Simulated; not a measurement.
Results of a calculation; reference values are marked as such.
Valence configurations of Cf IV (all share [Rn]). Level of theory: Dirac Kohn-Sham, PBE, spin-unpolarised, spherical densities, finite nucleus; open shells are shared between the two j in proportion to 2j + 1; Fermi nuclear charge, rms radius 5.84 fm (estimated from 0.836 A^(1/3) + 0.57 fm) (a radial shooting solver on a logarithmic mesh with Libxc functionals). Order these by energy: 5f8 6d1; 5f8 7p1; 5f9; 5f6 6d2 7p1; 5f7 6d2; 5f7 7s1 7p1; 5f7 7p2; 5f8 7s1; 5f8.5 7s0.5; 5f6 6d2 7s1.

Answer. From the lowest, in eV above it: 5f9 0.000; 5f8.5 7s0.5 4.874; 5f8 6d1 10.675; 5f8 7s1 10.887; 5f8 7p1 18.040; 5f7 6d2 24.358; 5f7 7s1 7p1 34.272; 5f7 7p2 42.066; 5f6 6d2 7s1 42.824; 5f6 6d2 7p1 50.628. NIST lists [Rn] 5f9 as the ground configuration; this level of theory agrees among the configurations tried. The energies are those of spherical spin-averaged densities, not of single terms.

Time and hardware: 10 timed runs behind this took 0.21 to 0.24 s of wall time each (median 0.23 s), on one thread (processor not recorded).
